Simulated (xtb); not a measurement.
xtb input (GFN2-xTB):

```bash
xtb mol.xyz --gfn 2 --ohess tight --chrg -1 --uhf 0
```
mol.xyz:
```
7

C      0.81457196     0.05485167    -0.42799101
C     -0.56165899     0.13557403     0.16107890
Cl    -1.77230092    -0.00263679    -1.17724959
Cl     2.06808938     0.16430065     0.86320754
H      0.96420632    -0.93914966    -0.89534081
H     -0.74127329     1.09869221     0.60234552
H     -0.76983325    -0.59395893     0.87644439
```

Output (the carbanion does not survive the optimisation: the chlorine of the CH₂Cl group leaves as chloride, so the distances, frequencies and energies below are those of Cl⁻ hydrogen-bonded to a C–H of vinyl chloride):

```
-----------------------------------------------------------
     |                   =====================                   |
     |                           x T B                           |
     |                   =====================                   |
     |                         S. Grimme                         |
     |          Mulliken Center for Theoretical Chemistry        |
     |                    University of Bonn                     |
      -----------------------------------------------------------

   xtb is free software: you can redistribute it and/or modify it under
   the terms of the GNU Lesser General Public License as published by
   the Free Software Foundation, either version 3 of the License, or
   (at your option) any later version.

   xtb is distributed in the hope that it will be useful,
   but WITHOUT ANY WARRANTY; without even the implied warranty of
   MERCHANTABILITY or FITNESS FOR A PARTICULAR PURPOSE.  See the
   GNU Lesser General Public License for more details.

   Cite this work as:
   * C. Bannwarth, E. Caldeweyher, S. Ehlert, A. Hansen, P. Pracht,
     J. Seibert, S. Spicher, S. Grimme, WIREs Comput. Mol. Sci., 2020, 11,
     e01493. DOI: 10.1002/wcms.1493

   for GFN2-xTB:
   * C. Bannwarth, S. Ehlert and S. Grimme., J. Chem. Theory Comput., 2019,
     15, 1652-1671. DOI: 10.1021/acs.jctc.8b01176
   for GFN1-xTB:
   * S. Grimme, C. Bannwarth, P. Shushkov, J. Chem. Theory Comput., 2017,
     13, 1989-2009. DOI: 10.1021/acs.jctc.7b00118
   for GFN0-xTB:
   * P. Pracht, E. Caldeweyher, S. Ehlert, S. Grimme, ChemRxiv, 2019, preprint.
     DOI: 10.26434/chemrxiv.8326202.v1
   for GFN-FF:
   * S. Spicher and S. Grimme, Angew. Chem. Int. Ed., 2020, 59, 15665-15673.
     DOI: 10.1002/anie.202004239

   for ALPB and GBSA implicit solvation:
   * S. Ehlert, M. Stahn, S. Spicher, S. Grimme, J. Chem. Theory Comput.,
     2021, 17, 4250-4261. DOI: 10.1021/acs.jctc.1c00471

   for ddCOSMO and CPCM-X implicit solvation:
   * M. Stahn, S. Ehlert, S. Grimme, J. Phys. Chem. A,
     2023, XX, XXXX-XXXX. DOI: 10.1021/acs.jpca.3c04382

   for DFT-D4:
   * E. Caldeweyher, C. Bannwarth and S. Grimme, J. Chem. Phys., 2017,
     147, 034112. DOI: 10.1063/1.4993215
   * E. Caldeweyher, S. Ehlert, A. Hansen, H. Neugebauer, S. Spicher,
     C. Bannwarth and S. Grimme, J. Chem. Phys., 2019, 150, 154122.
     DOI: 10.1063/1.5090222
   * E. Caldeweyher, J.-M. Mewes, S. Ehlert and S. Grimme, Phys. Chem. Chem. Phys.
     2020, 22, 8499-8512. DOI: 10.1039/D0CP00502A

   for sTDA-xTB:
   * S. Grimme and C. Bannwarth, J. Chem. Phys., 2016, 145, 054103.
     DOI: 10.1063/1.4959605

   in the mass-spec context:
   * V. Asgeirsson, C. Bauer and S. Grimme, Chem. Sci., 2017, 8, 4879.
[...]
  moments of inertia/u·Å² :        0.1179360E+02   0.6109736E+03   0.6227667E+03
rotational constants/cm⁻¹ :        0.1429388E+01   0.2759142E-01   0.2706893E-01

 * 5 selected distances

     #   Z          #   Z                                           value/Å
     1   6 C        2   6 C                                       1.3098095
     1   6 C        4  17 Cl                                      1.7485251 (max)
     1   6 C        5   1 H                                       1.0764470 (min)
     2   6 C        6   1 H                                       1.0777529
     2   6 C        7   1 H                                       1.0899030

 * 3 distinct bonds (by element types)

   Z      Z             #   av. dist./Å        max./Å        min./Å
   1 H    6 C           3     1.0813676     1.0899030     1.0764470
   6 C    6 C           1     1.3098095     1.3098095     1.3098095
   6 C   17 Cl          1     1.7485251     1.7485251     1.7485251

           -------------------------------------------------
          |               Frequency Printout                |
           -------------------------------------------------
 projected vibrational frequencies (cm⁻¹)
eigval :       -0.00    -0.00    -0.00     0.00     0.00     0.00
eigval :       56.48    79.45   141.92   384.46   619.36   656.48
Molecule has the following symmetry elements: (sigma)
It seems to be the Cs point group
eigval :      921.88  1001.90  1005.05  1208.84  1344.21  1673.41
eigval :     2896.17  3101.38  3111.78
 reduced masses (amu)
   1: 25.05   2: 26.42   3: 32.99   4: 30.05   5: 28.85   6: 19.94   7: 20.79   8: 15.87
   9: 27.55  10: 14.31  11:  5.88  12: 16.00  13:  2.29  14:  2.29  15:  4.29  16:  2.63
  17:  1.82  18: 11.28  19:  1.79  20:  1.88  21:  1.88
 IR intensities (km·mol⁻¹)
   1: 11.99   2: 11.30   3:  7.49   4:  0.65   5:  5.92   6:  8.12   7:  6.94   8:  5.53
   9: 57.30  10: 25.37  11:  2.02  12: 34.36  13:  0.19  14: 27.12  15:  3.59  16: 64.46
  17:  9.61  18: 49.74  19:******  20:  3.48  21: 13.81
 Raman intensities (Ä⁴*amu⁻¹)
   1:  0.00   2:  0.00   3:  0.00   4:  0.00   5:  0.00   6:  0.00   7:  0.00   8:  0.00
   9:  0.00  10:  0.00  11:  0.00  12:  0.00  13:  0.00  14:  0.00  15:  0.00  16:  0.00
  17:  0.00  18:  0.00  19:  0.00  20:  0.00  21:  0.00
 output can be read by thermo (or use thermo option).
 writing <g98.out> molden fake output.
 recommended (thermochemical) frequency scaling factor: 1.0
           -------------------------------------------------
          |             Thermodynamic Functions             |
           -------------------------------------------------

cs  symmetry found (for desy threshold:  0.10E+00) used in thermo

          ...................................................
          :                      SETUP                      :
          :.................................................:
          :  # frequencies                          15      :
          :  # imaginary freq.                       0      :
          :  linear?                             false      :
          :  only rotor calc.                    false      :
          :  symmetry                               cs      :
          :  rotational number                       1      :
          :  scaling factor                  1.0000000      :
          :  rotor cutoff                   50.0000000 cm⁻¹ :
          :  imag. cutoff                  -20.0000000 cm⁻¹ :
          :.................................................:

    mode    ω/cm⁻¹     T·S(HO)/kcal·mol⁻¹    T·S(FR)/kcal·mol⁻¹   T·S(vib)
   ------------------------------------------------------------------------
       1     56.48    -1.36452 ( 61.95%)    -1.02025 ( 38.05%)    -1.23351
       2     79.45    -1.16408 ( 86.44%)    -0.91920 ( 13.56%)    -1.13088
       3    141.92    -0.82823 ( 98.48%)    -0.74742 (  1.52%)    -0.82700
   ------------------------------------------------------------------------

   temp. (K)  partition function   enthalpy   heat capacity  entropy
                                   cal/mol     cal/K/mol   cal/K/mol   J/K/mol
 298.15  VIB   35.7                 1888.670     10.325     12.886
         ROT  0.162E+06              888.752      2.981     26.817
         INT  0.578E+07             2777.422     13.306     39.703
         TR   0.938E+27             1481.254      4.968     39.638
         TOT                        4258.6760    18.2745    79.3413   331.9640

       T/K    H(0)-H(T)+PV         H(T)/Eh          T*S/Eh         G(T)/Eh
   ------------------------------------------------------------------------
    298.15    0.678663E-02    0.482556E-01    0.376976E-01    0.105580E-01
   ------------------------------------------------------------------------

         :::::::::::::::::::::::::::::::::::::::::::::::::::::
         ::                  THERMODYNAMIC                  ::
         :::::::::::::::::::::::::::::::::::::::::::::::::::::
         :: total free energy         -15.111704747487 Eh   ::
         ::.................................................::
         :: total energy              -15.122262702124 Eh   ::
         :: zero point energy           0.041468937183 Eh   ::
         :: G(RRHO) w/o ZPVE           -0.030910982546 Eh   ::
         :: G(RRHO) contrib.            0.010557954636 Eh   ::
         :::::::::::::::::::::::::::::::::::::::::::::::::::::

optimized geometry written to: xtbopt.xyz

           -------------------------------------------------
Note: The following floating-point exceptions are signalling: IEEE_UNDERFLOW_FLAG IEEE_DENORMAL
normal termination of xtb
          | TOTAL ENERGY              -15.122262702124 Eh   |
          | TOTAL ENTHALPY            -15.074007132796 Eh   |
          | TOTAL FREE ENERGY         -15.111704747487 Eh   |
          | GRADIENT NORM               0.000085650672 Eh/α |
          | HOMO-LUMO GAP               2.517488723338 eV   |
           -------------------------------------------------

------------------------------------------------------------------------
------------------------------------------------------------------------
 total:
 SCF:
 ANC optimizer:
 analytical hessian:
```
